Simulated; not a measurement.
Question: Species: Bh IX. Configuration: [Rn] 5f13 (the NIST ground configuration). All-electron calculation, scalar-relativistic Kohn-Sham, LB94 model potential, spin-polarised, spherical densities, finite nucleus; open shells are filled with parallel spins first (spin-orbit coupling, left out, can overturn this in heavy ions); Fermi nuclear charge, rms radius 5.97 fm (estimated from 0.836 A^(1/3) + 0.57 fm). Program: a radial shooting solver on a logarithmic mesh with Libxc functionals. Some entries of the table are withheld. Estimate them.

| orbital | occ. | eigenvalue (Ry) | <r^2> (bohr^2) | <r> (bohr) |
|---|---|---|---|---|
| 1s down | 1 | -12531.16 | 0.0001644 | 0.01067 |
| 1s up | 1 | -12531.16 | 0.0001644 | 0.01067 |
| 2s down | 1 | -2503.888 | 0.002404 | 0.04475 |
| 2s up | 1 | -2503.887 | 0.002404 | 0.04475 |
| 2p down | 3 | -1942.646 | 0.002389 | 0.04404 |
| 2p up | 3 | -1942.646 | 0.002389 | 0.04404 |
| 3s up | 1 | -669.1184 | 0.01554 | 0.1163 |
| 3s down | 1 | -669.1138 | 0.01554 | 0.1163 |
| 3p up | 3 | -518.3612 | 0.01802 | 0.1245 |
| 3p down | 3 | -518.3546 | 0.01802 | 0.1245 |
| 3d up | 5 | -417.5332 | 0.01528 | 0.1144 |
| 3d down | 5 | -417.5287 | 0.01528 | 0.1144 |
| 4s up | 1 | -192.3935 | 0.06990 | 0.2489 |
| 4s down | 1 | -192.3808 | 0.06991 | 0.2489 |
| 4p up | 3 | -143.6445 | 0.08614 | 0.2756 |
| 4p down | 3 | -143.6370 | 0.08615 | 0.2756 |
| 4d up | 5 | -105.2688 | 0.09275 | 0.2843 |
| 4d down | 5 | -105.2620 | 0.09276 | 0.2843 |
| 4f up | 7 | -68.26076 | 0.08497 | 0.2713 |
| 4f down | 7 | -68.25014 | 0.08498 | 0.2713 |
| 5s up | 1 | -53.90292 | 0.2735 | 0.4944 |
| 5s down | 1 | -53.89269 | 0.2734 | 0.4943 |
| 5p up | 3 | -37.76676 | 0.3621 | 0.5680 |
| 5p down | 3 | -37.74501 | 0.3618 | 0.5678 |
| 5d up | 5 | -24.12322 | 0.4727 | 0.6460 |
| 5d down | 5 | -24.09276 | 0.4723 | 0.6457 |
| 6s up | 1 | -15.93165 | 1.163 | 1.023 |
| 6s down | 1 | -15.89104 | 1.164 | 1.023 |
| 6p up | 3 | -11.60808 | 1.711 | 1.240 |
| 6p down | 3 | -11.57511 | 1.714 | 1.242 |
| 5f up | 7 | (1) | 0.7471 | (2) |
| 5f down | 6 | (3) | 0.7469 | (4) |

Answer: 
(1) 5f up eigenvalue (Ry): -11.55240
(2) 5f up <r> (bohr): 0.8011
(3) 5f down eigenvalue (Ry): -11.51557
(4) 5f down <r> (bohr): 0.8008

The run behind this took 0.43 s on one thread (processor not recorded).
